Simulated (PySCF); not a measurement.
Species: C₅H₁₂O₂Si.
Geometry (PBE0-D3(BJ)/def2-SVP, Å), atoms numbered from 1 in this order:
```xyz
20
C5H12O2Si angstrom
C     -2.242   -0.122    1.213
C     -2.036   -0.037   -0.297
Si    -0.247    0.059   -0.782
O      0.566   -1.279   -0.203
C      1.932   -1.184    0.134
C      2.227    0.037    0.994
C      1.830    1.339    0.311
O      0.461    1.368   -0.024
H     -1.818    0.760    1.718
H     -1.739   -1.009    1.629
H     -3.308   -0.184    1.479
H     -2.476   -0.909   -0.811
H     -2.544    0.848   -0.720
H     -0.054    0.166   -2.261
H      2.211   -2.106    0.670
H      2.552   -1.149   -0.786
H      1.678   -0.052    1.947
H      3.302    0.064    1.236
H      2.450    1.485   -0.598
H      2.033    2.196    0.974
```

Level: PBE0/pcSseg-1 in PySCF, non-relativistic, on one gas-phase PBE0-D3(BJ)/def2-SVP geometry that isn't relaxed in the solvent. The solvent is an IEF-PCM continuum (cavity from Bondi-type radii × 1.2). The model holds no explicit solvent molecules, cavitation or dispersion.

| run | E − E(gas) (kcal/mol) | HOMO (eV) | HOMO–LUMO gap (eV) | dipole (D) |
| --- | --- | --- | --- | --- |
| gas | 0.00 | -7.71 | 8.98 | 1.28 |
| P | -4.19 | -7.73 | 9.11 | 1.68 |
| Q | -2.99 | -7.71 | 9.08 | 1.56 |

The runs were made in acetonitrile and chloroform. Which run belongs to which solvent?

P = acetonitrile, Q = chloroform. The dielectric constants are 4.711 (chloroform), 35.69 (acetonitrile), and the energy falls further as ε rises. In this model the ground state sees the solvent through ε alone.

How constant is the ratio of the lowering to (ε − 1)/(2ε + 1)?

```
     solvent  (ε − 1)/(2ε + 1)  E − E(gas) (kcal/mol)  ratio (kcal/mol)  polarisation term (kcal/mol)
  chloroform             0.356                  -2.99              -8.4                         -3.25
acetonitrile             0.479                  -4.19              -8.7                         -4.72
```

The ratio changes by +4.1 % in size from chloroform to acetonitrile. The polarisation term is half the interaction of the solute with the induced surface charges.

Timing: 3 timed runs behind this (PBE0/pcSseg-1 NMR shielding; inputs of 20 atoms) took 43 to 50 s of wall time each, on one thread of AMD EPYC 7R43. The hosts were shared, so the times are rough.
